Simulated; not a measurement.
Results of a calculation; reference values are marked as such.
All-electron atom: Ta in [Xe] 4f14 5d4 6s1 (not the ground configuration).

Level of theory: scalar-relativistic Kohn-Sham, PBE, spin-unpolarised, spherical densities, point nucleus (a radial shooting solver on a logarithmic mesh with Libxc functionals).

Energy parts (hartree):
total: -15604.4824
kinetic: 17147.9999
electron-nucleus: -38546.0162
Hartree: 6108.6954
exchange-correlation: -315.1615

Orbitals (lengths in bohr, moments of r in powers of bohr; r(90%) holds 90 % of the orbital's charge):
orbital,occ.,eigenvalue (hartree),<r^4>,r(90%),<1/r>
1s,2,-2475.821,6.200e-07,0.0339,85.47
2s,2,-425.3152,0.00009378,0.122,19.97
2p,6,-372.6761,0.00007326,0.115,18.15
3s,2,-97.38546,0.003462,0.300,7.390
3p,6,-81.73164,0.003713,0.306,6.836
3d,10,-63.47861,0.002875,0.288,6.463
4s,2,-19.80633,0.08195,0.659,3.135
4p,6,-14.67221,0.1093,0.709,2.851
4d,10,-8.10331,0.1631,0.785,2.532
4f,14,-0.84566,0.7016,1.07,2.002
5s,2,-2.62091,2.772,1.59,1.210
5p,6,-1.39068,5.797,1.91,1.009
5d,4,-0.09719,130.5,4.02,0.5663
6s,1,-0.18242,288.2,5.08,0.3718

The highest occupied level is 5d at -2.645 eV. The density falls to 0.001 e/bohr^3 at r = 4.84 bohr.

The run behind this took 0.23 s (wall time) on one thread (processor not recorded).
